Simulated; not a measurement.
Species: Ru@Si12, charge 0, multiplicity 1, gas phase. Level: B3LYP-D3(BJ)/def2-TZVP // r2SCAN-D4/def2-SVP. B3LYP has the VWN-RPA correlation part, as in Gaussian. The multiplicity was assumed; other spin states weren't computed. def2 core potentials replace the inner electrons of Ru. The geometry has D6h symmetry (within 0.05 Å) and had no frequency check at the DFT level, so a distortion to lower symmetry isn't ruled out. 1 Ha = 27.2114 eV.

```
state (all at the geometry of the parent)  total energy (Ha)
-----------------------------------------  -----------------
parent, N electrons                              -3569.36314
N − 1 electrons                                  -3569.11513
N + 1 electrons                                  -3569.43562
```

Question: Work out the vertical ionisation energy, the vertical electron affinity, and from them the chemical potential μ = −(IE + EA)/2, the hardness η = IE − EA and the electrophilicity μ²/(2η).

Answer: IE = E(N − 1) − E(N) = 0.24801 Ha = 6.75 eV. EA = E(N) − E(N + 1) = 0.07248 Ha = 1.97 eV. Both are measured against an electron at rest far away. Fundamental gap IE − EA = 4.78 eV. The basis has no diffuse functions, which puts the anion too high, so the affinity is too small and the gap too large. μ = −(6.75 + 1.97)/2 = -4.36 eV. η = 4.78 eV. μ²/(2η) = 1.99 eV.
